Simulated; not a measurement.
The radon ion Rn77+, configuration [He] 2s2 2p5 (the NIST ground configuration). Calculated with a radial shooting solver on a logarithmic mesh with Libxc functionals: scalar-relativistic Kohn-Sham, PBEsol, spin-polarised, spherical densities, finite nucleus; open shells are filled with parallel spins first (spin-orbit coupling, left out, can overturn this in heavy ions); Fermi nuclear charge, rms radius 5.6915 fm.

Normalised radial functions P(r) = r R(r), r in bohr:

```
   r/bohr * 1s up, o 2s up, + 3s down (the largest magnitude, 7.18, reaches the edge; | marks zero, & curves that meet)
 0.001875                             |  +  o        *
 0.002097                             |  +  o         *
 0.002327                             |  +  o          *
 0.002582                             |  +   o          *
 0.002888                             |   +  o           *
 0.003205                             |   +  o            *
 0.003556                             |   +   o            *
 0.003946                             |   +   o             *
 0.004413                             |   +   o              *
 0.004897                             |   +   o               *
 0.005434                             |   +    o               *
 0.006078                             |   +    o                *
 0.006744                             |   +    o                *
 0.007483                             |   +   o                  *
  0.00837                             |   +   o                  *
 0.009287                             |   +   o                  *
  0.01031                             |  +   o                   *
  0.01143                             |  +  o                   *
  0.01279                             | +  o                    *
  0.01419                             | + o                    *
  0.01575                             |+ o                   *
  0.01761                             +o                    *
  0.01954                            &|                   *
  0.02169                          o+ |                 *
  0.02426                        o +  |               *
  0.02691                      o  +   |             *
  0.02986                    o   +    |           *
  0.03314                  o    +     |         *
  0.03706                o     +      |      *
  0.04113               o      +      |     *
  0.04563              o       +      |   *
  0.05104             o         +     |  *
  0.05664             o          +    | *
  0.06284              o           +  |*
  0.07029               o            +|*
  0.07799                 o           *+
  0.08654                  o          *   +
  0.09603                    o        *     +
   0.1074                      o      *        +
   0.1192                        o    *         +
   0.1322                          o  *          +
   0.1479                           o *          +
   0.1641                            o*         +
   0.1821                            o*        +
   0.2037                             &      +
    0.226                             &     +
   0.2508                             &   +
   0.2783                             &  +
   0.3113                             &+
   0.3454                             &+
   0.3832                             &
   0.4286                             &
   0.4756                             &
```

1s up: eigenvalue -106618 eV, 0 radial nodes, <r> = 0.0150 bohr, 90 % of the charge inside 0.0276 bohr. 2s up: eigenvalue -25441 eV, 1 radial node at r = 0.0186 bohr, <r> = 0.0621 bohr, 90 % of the charge inside 0.0965 bohr. 3s down (empty): eigenvalue -10589.4 eV, 2 radial nodes at r = 0.0175, 0.0734 bohr, <r> = 0.149 bohr, 90 % of the charge inside 0.216 bohr.

Run time: the calculation behind this took 0.08 s of wall time on one thread (processor not recorded).
